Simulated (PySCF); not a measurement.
Isomers C₅H₇FO:

A. `C[C@@H]1C[C@@H]1C(=O)F`
B. `InChI=1S/C5H7FO/c1-3-5(7)4(2)6/h2-3H2,1H3`
C. SMILES F[C@H]1C=C(C)OC1

Spectrum 1. 1H NMR (400 MHz, computed): δ 1.76 (m, 1H), 1.62 (m, 1H), 1.42 (d, 3H), 1.25 (m, 1H), 0.93 (m, 1H). 13C{1H} NMR (computed): δ 173.7 (C), 23.9 (CH), 20.9 (CH2), 18.2 (CH), 13.4 (CH3).

Spectrum 2. 1H NMR (400 MHz, computed): δ 6.12 (m, 1H), 5.19 (m, 1H), 4.63 (m, 1H), 4.55 (m, 1H), 1.97 (s, 3H). 13C{1H} NMR (computed): δ 172.0 (C), 101.8 (CH), 100.5 (CH), 79.5 (CH2), 16.6 (CH3).

Spectrum 3. 1H NMR (400 MHz, computed): δ 6.04 (m, 1H), 5.30 (m, 1H), 2.68 (q, 2H), 1.16 (t, 3H). 13C{1H} NMR (computed): δ 201.1 (C), 171.2 (C), 106.9 (CH2), 36.7 (CH2), 8.8 (CH3).

Computational details: NMR shieldings at PBE0/pcSseg-1/GIAO, geometry: GFN2-xTB, in PySCF 2.14.0 with density-fitted response routines (rapidly exchanging positions averaged, isolated molecule, single conformer, no relativistic terms).

Referencing at the same level of theory: 1H (σ = 31.72 ppm) and 13C (σ = 186.93 ppm) vs TMS. Splittings of carbon signals by F and P are missing where no couplings were computed. Where no couplings were computed, multiplicities follow the n + 1 count of equivalent neighbours, and m marks all less simple cases (inequivalent or close neighbours, rings, F or P nearby). Shifts are as computed. Against solution values, carbons near 30 ppm lie about +3 ppm off and those near 130 ppm about +5 ppm. Of 1211 compounds with measured shifts, 218 miss one by over three times the rms of a fit or turn the order of signals round; such compounds aren't used in these exercises.

Problem. Which spectrum belongs to which compound?

Solution. 1–A, 2–C, 3–B.

- Spectrum 1 (A): 5 13C signals; δC 23.9 is a three-membered-ring carbon; δC 20.9 is a three-membered-ring carbon.
- Spectrum 2 (C): 5 13C signals; δC 172.0 is an alkene carbon bearing oxygen; δC 101.8 is a β carbon of an enol-ether or enamine type C=C.
- Spectrum 3 (B): 5 13C signals; δC 201.1 is a ketone carbonyl carbon; δC 36.7 is an sp3 CH2 α to a carbonyl.

Timing: 3 timed runs behind this (PBE0/pcSseg-1 NMR shielding; inputs of 14 atoms) needed 14 to 16 s of wall time each, on one thread of Arm Neoverse V1 or Arm Neoverse V2 (where recorded). Some hosts were shared with other jobs, which can slow a run.
